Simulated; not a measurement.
Reaction (silylene loss): `[SiH3]O[CH2][AlH][Cl]` → `O[CH2][AlH][Cl]` + `[SiH2]`

Computed with an electronic-structure code on PBE0-D4/def2-TZVP structures; ΔE is electronic, products minus reactants. CCSD(T)/CBS adds triple-zeta CCSD(T) − MP2 to the extrapolated MP2 energy (def2 sets, frozen cores). This one scheme is used for every species. Functionals use def2-TZVPP. B3LYP here is the variant with VWN-RPA as its local correlation; programs differ in this. Each species was taken in one conformer, which may not be the lowest.

CCSD(T)/CBS gives +3.45 eV.

Task: Another level gave +3.21 eV. Which?
A. ωB97X-V/def2-TZVPP
B. MP2/def2-TZVPP
C. B3LYP/def2-TZVPP
D. ωB97M-V/def2-TZVPP

Result: C. B3LYP 3.21, MP2/def2-TZVPP 3.62, ωB97M-V 3.39, ωB97X-V 3.54 eV.

Largest T1 diagnostic among the species: 0.014.

In def2-TZVPP, CCSD(T) changes the Hartree–Fock value by +0.12 eV (the triples alone add +0.05 eV) and MP2 changes it by +0.35 eV. From PBE to PBE0 (25 % exact exchange), in def2-TZVPP and without D4, ΔE moves by +0.13 eV.

CCSD(T)/CBS has its own doubt, a few kJ/mol and more with outer-core shells, so smaller differences from it don't rank the levels.

Wall-clock times of runs on species here (3 to 11 atoms): PBE0-D4/def2-TZVPP single point (3 runs), 0.25 to 3.3 s each on 2 to 4 threads; PBE0-D4/def2-TZVP vibrational analysis (2 runs), 0.9 to 94 s each on 2 threads. They ran on Arm Neoverse V2 or Intel Xeon at 2.6 GHz (where recorded). Some hosts were shared with other jobs. The program was a development build.
